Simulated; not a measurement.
All-electron atom: Ta V in [Kr] 4d10 4f14 5s1 5p6 5d2 (not the ground configuration). All-electron calculation, scalar-relativistic Kohn-Sham, PBEsol, spin-polarised, spherical densities, finite nucleus; open shells are filled with parallel spins first (spin-orbit coupling, left out, can overturn this in heavy ions); Fermi nuclear charge, rms radius 5.3507 fm. Program: a radial shooting solver on a logarithmic mesh with Libxc functionals.

Unscreened Slater integrals over Kohn-Sham orbitals (hartree). They are taken over the spin-up orbitals.

F0(5d,5d): 0.53674
F2(5d,5d): 0.28533
F4(5d,5d): 0.19069
F0(5d,4f): 0.68101
F2(5d,4f): 0.17044
F4(5d,4f): 0.082534
G1(5d,4f): 0.069913
G3(5d,4f): 0.060542
G5(5d,4f): 0.047093
F0(5d,5p): 0.60553
F2(5d,5p): 0.30339
G1(5d,5p): 0.36271
G3(5d,5p): 0.22561
F0(5d,5s): 0.62978
G2(5d,5s): 0.23555
F0(4f,4f): 1.4611
F2(4f,4f): 0.70095
F4(4f,4f): 0.44105
F6(4f,4f): 0.31766
F0(4f,5p): 0.87423
F2(4f,5p): 0.28638
G2(4f,5p): 0.13176
G4(4f,5p): 0.10542
F0(4f,5s): 0.97878
G3(4f,5s): 0.16132
F0(5p,5p): 0.72000
F2(5p,5p): 0.39021
F0(5p,5s): 0.76718
G1(5p,5s): 0.51402
F0(5s,5s): 0.82846

Derived for the open shells (J is the average intra-shell exchange parameter used in DFT+U). 5d: Racah B = F2/49 - 5 F4/441 = 0.003661 hartree, C = 35 F4/441 = 0.01513 hartree, C/B = 4.13, F4/F2 = 0.668, J = (F2 + F4)/14 = 0.03400 hartree.

The calculation behind this needed 0.36 s of wall time on one thread (processor not recorded).
